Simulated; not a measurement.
Values are calculated unless marked as measured or tabulated.
Task: These are the eigenvalues of the occupied orbitals of an atom or ion with whole-number occupations (hartree). Code: a radial shooting solver on a logarithmic mesh with Libxc functionals. Model: scalar-relativistic Kohn-Sham, PBEsol, spin-polarised, spherical densities, finite nucleus; Fermi nuclear charge, rms radius of each element as measured or else 0.836 A^(1/3) + 0.57 fm.

orbital  eigenvalue
1s down   -5373.255
1s up     -5373.255
2s up     -1044.084
2s down   -1044.084
2p up     -835.8272
2p down   -835.8263
3s up     -272.5500
3s down   -272.5324
3p up     -215.9407
3p down   -215.9218
3d up     -173.7026
3d down   -173.6875
4s up     -74.32350
4s down   -74.31168
4p up     -55.90228
4p down   -55.89204
4d up     -39.81205
4d down   -39.80057
4f up     -23.64402
4f down   -23.62663
5s up     -18.53984
5s down   -18.48780
5p up     -12.60310
5p down   -12.53847
5d up      -7.05336
5d down    -6.98070
6s up      -3.99256
6s down    -3.93361
6p up      -2.54303
6p down    -2.50196
5f up      -1.97347
5f down    -1.90416

Which element is it, and in what charge state? The configuration may be excited. Open shells, if any, are filled with parallel spins first.

Result: Z = 101, mendelevium, charge +4: Md4+ in [Rn] 5f11. The list shows which subshells hold electrons but not how many an open one holds; the 1s level, -5373.3 hartree, gives Z - s = 103.7 by -(Z - s)^2/2, which with screening and relativity narrows Z to a few neighbours, and the depths of the outer levels then fix element, charge and occupations together.

Timing: the calculation behind this took 0.33 s of wall time on one thread (processor not recorded).
